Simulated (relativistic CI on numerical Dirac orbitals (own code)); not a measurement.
## Radial parameters of Bk XXXVIII

Method of calculation: Dirac-Coulomb-Breit CI, KLI orbitals optimised for each configuration, QED by a radiative potential, unscaled Slater integrals (own radial code, finite nucleus).

Slater integrals F^k, G^k are unscaled and averaged over j, outside the closed core [Kr]; ζ comes from projecting the Hamiltonian with its Breit term on Σ l·s of the shell.

- 4d10.4f13.5s: ζ(4f) = 36755, G^3(4f,5s) = 49268 cm⁻¹; <r>(4f) = 0.3051, <r^2>(4f) = 0.107, <r>(5s) = 0.5442, <r^2>(5s) = 0.3304 (bohr units).
- 4d10.4f12.5s2: F^2(4f,4f) = 345380, F^4(4f,4f) = 224970, F^6(4f,4f) = 164460, ζ(4f) = 37341 cm⁻¹; <r>(4f) = 0.3032, <r^2>(4f) = 0.1055 (bohr units).
- 4d10.4f13.5p: ζ(4f) = 36833, F^2(4f,5p) = 138960, G^2(4f,5p) = 41756, G^4(4f,5p) = 39679, ζ(5p) = 581160 cm⁻¹; <r>(4f) = 0.305, <r^2>(4f) = 0.1068, <r>(5p) = 0.5851, <r^2>(5p) = 0.3837 (bohr units).

Averages of the first 10 configurations, taken without configuration mixing, which lowers the lowest level and can move excited configurations by several eV; other configurations of the list can lie among them:

```csv
Configuration,Parity,States,Average energy above the lowest level (eV)
4d10.4f14,even,1,0.2
4d10.4f13.5s,odd,28,228.1
4d10.4f12.5s2,even,91,469.8
4d10.4f13.5p,even,84,379.9
4d10.4f12.5s.5p,odd,1092,617.8
4d10.4f13.5d,odd,140,551.2
4d10.4f12.5p2,even,1365,773.7
4d10.4f12.5s.5d,even,1820,792.5
4d9.4f14.5s,even,20,644.5
4d9.4f13.5s2,odd,140,883.4
```

Timing: the calculation behind this took 2.9 s of wall time on one thread (processor not recorded).
